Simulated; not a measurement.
Reactions of C4H8F2, SMILES `CC(C)C(F)F`.

Program: an electronic-structure code. Geometries: PBE0-D4/def2-TZVP. ΔE: electronic, gas phase. CCSD(T)/CBS is the MP2 limit (def2-TZVPP, def2-QZVPP) plus CCSD(T) − MP2 in def2-TZVPP, frozen cores. This one scheme is used for every species, atoms too. For atomizations the MP2-based limit and the directly extrapolated one differ by several kJ/mol either way, and by 10 to 25 for some Ge, Se and Sn compounds, so smaller differences from it don't rank the levels. DFT in def2-TZVPP. Open shells (•) are unrestricted, without spin–orbit coupling. Spin–orbit coupling would lower the free atoms: a little for C, F. For Br, Ga outer-core shells are correlated without core-valence functions, so the limit isn't a true one: a few kJ/mol of doubt a bond, and 10 to 20 or more in all where bonds break to atoms. Scalar relativity is left out up to krypton. One conformer a species, not always the lowest.

```
                                                                        reaction  CCSD(T)/CBS(def2) (kJ/mol)
                                            `CC(C)C(F)F` → `C[CH]C`• + `F[CH]F`•                           ?
                                         `CC(C)C(F)F` + H–F → `CC(F)C(F)F` + CH₄                          41
                                             `CC(C)C(F)F` + H₂ → `CC(C)CF` + H–F                         -61
                                                  `CC(C)C(F)F` → `F[C]F` + `CCC`                         267
                                       `CC(C)C(F)F` + `C=C` → `C=CC(F)F` + `CCC`                           ?
`CC(C)C(F)F` + `[OH][Ga]([Br])[O][SiH3]` → `CC(C)[O][Ga]([Br])[O][SiH3]` + `FCF`                          60
                                     `CC(C)C(F)F` + SiH₄ → `CC(C)[SiH3]` + `FCF`                           8
                                               `CC(C)C(F)F` → 4 C• + 2 F• + 8 H•                           ?
                                               `CC(C)C(F)F` + H₂ → `FCF` + `CCC`                         -24
                                               `CC(C)C(F)F` → `CC(C)F` + `[CH]F`                         402
```

Task: Fill in the missing values. (Estimate.)

Result: The calculation gave: `CC(C)C(F)F` → `C[CH]C`• + `F[CH]F`•: +420.8 kJ/mol; `CC(C)C(F)F` + `C=C` → `C=CC(F)F` + `CCC`: +11.7 kJ/mol; `CC(C)C(F)F` → 4 C• + 2 F• + 8 H•: +5558.7 kJ/mol.

Largest T1 diagnostic: 0.018, for `[CH]F`.

Wall times of runs on species here (2 to 18 atoms): PBE0-D4/def2-TZVPP single point (19 runs), 0.05 to 8.5 s each on 2 to 4 threads, plus one NVIDIA H100 GPU for one of the runs; PBE0-D4/def2-TZVP relaxation (19 runs), 0.15 to 70 s each on 2 to 4 threads, plus one NVIDIA H100 GPU for 2 of the runs; MP2/def2-QZVPP single point (11 runs), 3.9 to 33 s each on 2 to 4 threads, plus one NVIDIA H100 GPU for 2 of the runs; PBE0-D4/def2-TZVP vibrational analysis (18 runs), 0.15 s to 3.3 min each on 2 to 4 threads, plus one NVIDIA H100 GPU for one of the runs. They ran on various AMD EPYC, Arm Neoverse and Intel Xeon processors (where recorded). Some hosts and some GPUs were shared, so the times are rough. The program was a development build.
